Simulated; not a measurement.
Exchange energies: the exact (Fock) value of the Kohn-Sham orbitals and density-functional approximations, as 100 (|E| - |E exact|)/|E exact|, negative where the magnitude is too small. Species: Be+ [He] 2s1; P [Ne] 3s2 3p3; Cd2+ [Kr] 4d10; Rn3+ [Hg] 6p3; H 1s1. All-electron calculation, non-relativistic Kohn-Sham, exchange-only LDA, spin-polarised, spherical densities, point nucleus. Program: a radial shooting solver on a logarithmic mesh with Libxc functionals. Every spin shell is full or empty, so the densities are truly spherical. Functionals are evaluated on that one density, not self-consistently.

| functional | Be+ | P | Cd2+ | Rn3+ | H |
|---|---|---|---|---|---|
| exact (hartree) | -2.46753 | -22.5219 | -148.329 | -386.368 | -0.294561 |
| LDA | -13.41 | -8.04 | -4.94 | -3.72 | -14.03 |
| PBEsol | -5.56 | -3.50 | -2.30 | -1.78 | -5.99 |
| revPBE | +0.15 | -0.07 | -0.28 | -0.29 | -0.18 |
| PW91 | -0.88 | -0.08 | -0.01 | +0.01 | -1.34 |
| PW86 | +0.57 | +0.58 | -0.18 | -0.45 | +0.16 |
| B86b | -0.29 | +0.14 | 0.00 | -0.04 | -0.69 |
| EV93 | +4.62 | +1.36 | -0.26 | -0.56 | +4.28 |
| revTPSS | +0.28 | -0.40 | -0.91 | -0.93 | +0.19 |
| SCAN | +0.01 | +0.30 | +0.18 | +0.02 | +0.23 |
| r2SCAN | -0.02 | +0.06 | -0.09 | -0.22 | +0.23 |

Run times: 5 timed runs behind this took 0.06 to 0.31 s of wall time each (median 0.13 s), on one thread (processor not recorded).
